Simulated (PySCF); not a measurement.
Isomers of C4H11F3OSi2.

All values: PBE0/pcSseg-1 (PySCF) at GFN2-xTB geometries, gas phase, one conformer each.

Question: Rank by HOMO energy, lowest first.
A. `[OH:1][CH2:2][CH2:3][C@H:4]([SiH3:5])[SiH2:6][C:7]([F:8])([F:9])[F:10]` with H–O1–C2–C3 82°, O1–C2–C3–C4 53°, C2–C3–C4–Si5 71°, C3–C4–Si6–C7 -54°
B. `[CH3:1][Si:2]([CH3:3])([CH3:4])[O:5][SiH2:6][C:7]([F:8])([F:9])[F:10]` with Si2–O5–Si6–C7 3°
C. `[CH3:1][O:2][CH2:3][SiH2:4][SiH2:5][CH2:6][C:7]([F:8])([F:9])[F:10]` with C1–O2–C3–Si4 173°, O2–C3–Si4–Si5 -25°, C3–Si4–Si5–C6 -167°, Si4–Si5–C6–C7 -63°
D. `[CH3:1][O:2][CH2:3][C:4]([SiH3:5])([SiH3:6])[C:7]([F:8])([F:9])[F:10]` with C1–O2–C3–C4 173°, O2–C3–C4–Si5 -26°

Answer: B (-8.38 eV), A (-8.23 eV), D (-8.05 eV), C (-7.89 eV).

Question: Rank by dipole moment, highest first.
A. `[CH3:1][O:2][CH2:3][C:4]([SiH3:5])([SiH3:6])[C:7]([F:8])([F:9])[F:10]` with C1–O2–C3–C4 173°, O2–C3–C4–Si5 -26°
B. `[F:1][C:2]([F:3])([F:4])[CH2:5][CH2:6][SiH2:7][O:8][CH2:9][SiH3:10]` with C2–C5–C6–Si7 -59°, C5–C6–Si7–O8 -160°, C6–Si7–O8–C9 -178°, Si7–O8–C9–Si10 170°
C. `[CH3:1][O:2][CH2:3][SiH2:4][SiH2:5][CH2:6][C:7]([F:8])([F:9])[F:10]` with C1–O2–C3–Si4 173°, O2–C3–Si4–Si5 -25°, C3–Si4–Si5–C6 -167°, Si4–Si5–C6–C7 -63°
D. `[CH3:1][O:2][Si@@H:3]([C@@H:4]([CH3:5])[SiH3:6])[C:7]([F:8])([F:9])[F:10]` with C1–O2–Si3–C4 -166°, O2–Si3–C4–C5 -79°
E. `[OH:1][CH2:2][CH2:3][C@H:4]([SiH3:5])[SiH2:6][C:7]([F:8])([F:9])[F:10]` with H–O1–C2–C3 82°, O1–C2–C3–C4 53°, C2–C3–C4–Si5 71°, C3–C4–Si6–C7 -54°
F. `[CH3:1][C:2]([CH3:3])([O:4][SiH2:5][SiH3:6])[C:7]([F:8])([F:9])[F:10]` with C1–C2–O4–Si5 -160°, C2–O4–Si5–Si6 -173°

Answer: C (4.01 D), A (3.48 D), E (3.22 D), D (2.38 D), B (1.98 D), F (1.72 D).

Question: Rank by the highest Hirshfeld charge on any atom, highest value first.
A. `[CH3:1][CH2:2][C@H:3]([O:4][SiH2:5][SiH3:6])[C:7]([F:8])([F:9])[F:10]` with C1–C2–C3–O4 -64°, C2–C3–O4–Si5 158°, C3–O4–Si5–Si6 -165°
B. `[CH3:1][C:2]([CH3:3])([O:4][SiH2:5][SiH3:6])[C:7]([F:8])([F:9])[F:10]` with C1–C2–O4–Si5 -160°, C2–O4–Si5–Si6 -173°
C. `[F:1][C:2]([F:3])([F:4])[CH2:5][CH2:6][SiH2:7][O:8][CH2:9][SiH3:10]` with C2–C5–C6–Si7 -59°, C5–C6–Si7–O8 -160°, C6–Si7–O8–C9 -178°, Si7–O8–C9–Si10 170°
D. `[CH3:1][Si:2]([CH3:3])([CH3:4])[O:5][SiH2:6][C:7]([F:8])([F:9])[F:10]` with Si2–O5–Si6–C7 3°
E. `[CH3:1][O:2][CH2:3][SiH2:4][SiH2:5][CH2:6][C:7]([F:8])([F:9])[F:10]` with C1–O2–C3–Si4 173°, O2–C3–Si4–Si5 -25°, C3–Si4–Si5–C6 -167°, Si4–Si5–C6–C7 -63°
F. `[F:1][C:2]([F:3])([F:4])[CH2:5][CH2:6][O:7][SiH2:8][CH2:9][SiH3:10]` with C2–C5–C6–O7 180°, C5–C6–O7–Si8 180°, C6–O7–Si8–C9 180°, O7–Si8–C9–Si10 180°

Answer: D (+0.477 e), F (+0.397 e), C (+0.372 e), A (+0.308 e), B (+0.292 e), E (+0.254 e).

All values together:

```csv
SMILES,μ (D),HOMO (eV),LUMO (eV),lowest IAO charge (e),highest IAO charge (e),lowest Hirshfeld charge (e),highest Hirshfeld charge (e)
CC[C@H](O[SiH2][SiH3])C(F)(F)F,1.92,-8.41,-0.41,-0.637 (O),+0.792 (C),-0.210 (O),+0.308 (Si)
COCC([SiH3])([SiH3])C(F)(F)F,3.48,-8.05,0.44,-0.544 (C),+0.793 (C),-0.182 (C),+0.302 (Si)
FC(F)(F)CC[SiH2]OC[SiH3],1.98,-8.14,0.49,-0.649 (O),+1.002 (Si),-0.223 (O),+0.372 (Si)
CC(C)(O[SiH2][SiH3])C(F)(F)F,1.72,-8.33,-0.19,-0.639 (O),+0.779 (C),-0.213 (O),+0.292 (Si)
CO[Si@@H]([C@@H](C)[SiH3])C(F)(F)F,2.38,-8.43,0.38,-0.658 (C),+1.110 (Si),-0.215 (O),+0.400 (Si)
C[Si](C)(C)O[SiH2]C(F)(F)F,2.57,-8.38,0.23,-0.878 (O),+1.278 (Si),-0.302 (O),+0.477 (Si)
CO[Si@@H]([C@H](C)[SiH3])C(F)(F)F,4.09,-8.23,0.34,-0.668 (C),+1.107 (Si),-0.221 (O),+0.396 (Si)
COC[SiH2][SiH2]CC(F)(F)F,4.01,-7.89,0.07,-0.587 (C),+0.806 (C),-0.192 (C),+0.254 (C)
OCC[C@H]([SiH3])[SiH2]C(F)(F)F,3.22,-8.23,0.23,-0.644 (C),+0.717 (Si),-0.190 (C),+0.307 (Si)
FC(F)(F)CCO[SiH2]C[SiH3],1.72,-8.38,0.25,-0.839 (C),+1.010 (Si),-0.247 (C),+0.397 (Si)
```

Conformers: `[CH3:1][CH2:2][C@H:3]([O:4][SiH2:5][SiH3:6])[C:7]([F:8])([F:9])[F:10]` with C1–C2–C3–O4 -64°, C2–C3–O4–Si5 158°, C3–O4–Si5–Si6 -165°; `[CH3:1][O:2][CH2:3][C:4]([SiH3:5])([SiH3:6])[C:7]([F:8])([F:9])[F:10]` with C1–O2–C3–C4 173°, O2–C3–C4–Si5 -26°; `[F:1][C:2]([F:3])([F:4])[CH2:5][CH2:6][SiH2:7][O:8][CH2:9][SiH3:10]` with C2–C5–C6–Si7 -59°, C5–C6–Si7–O8 -160°, C6–Si7–O8–C9 -178°, Si7–O8–C9–Si10 170°; `[CH3:1][C:2]([CH3:3])([O:4][SiH2:5][SiH3:6])[C:7]([F:8])([F:9])[F:10]` with C1–C2–O4–Si5 -160°, C2–O4–Si5–Si6 -173°; `[CH3:1][O:2][Si@@H:3]([C@@H:4]([CH3:5])[SiH3:6])[C:7]([F:8])([F:9])[F:10]` with C1–O2–Si3–C4 -166°, O2–Si3–C4–C5 -79°; `[CH3:1][Si:2]([CH3:3])([CH3:4])[O:5][SiH2:6][C:7]([F:8])([F:9])[F:10]` with Si2–O5–Si6–C7 3°; `[CH3:1][O:2][Si@@H:3]([C@H:4]([CH3:5])[SiH3:6])[C:7]([F:8])([F:9])[F:10]` with C1–O2–Si3–C4 61°, O2–Si3–C4–C5 -179°; `[CH3:1][O:2][CH2:3][SiH2:4][SiH2:5][CH2:6][C:7]([F:8])([F:9])[F:10]` with C1–O2–C3–Si4 173°, O2–C3–Si4–Si5 -25°, C3–Si4–Si5–C6 -167°, Si4–Si5–C6–C7 -63°; `[OH:1][CH2:2][CH2:3][C@H:4]([SiH3:5])[SiH2:6][C:7]([F:8])([F:9])[F:10]` with H–O1–C2–C3 82°, O1–C2–C3–C4 53°, C2–C3–C4–Si5 71°, C3–C4–Si6–C7 -54°; `[F:1][C:2]([F:3])([F:4])[CH2:5][CH2:6][O:7][SiH2:8][CH2:9][SiH3:10]` with C2–C5–C6–O7 180°, C5–C6–O7–Si8 180°, C6–O7–Si8–C9 180°, O7–Si8–C9–Si10 180°.

Time and hardware: 10 timed runs behind this (PBE0/pcSseg-1 NMR shielding; inputs of 21 atoms) took 58 s to 4.3 min of wall time each (median 88 s), on one thread of various AMD EPYC, Arm Neoverse and Intel Xeon processors. The hosts were shared, so the times are rough.
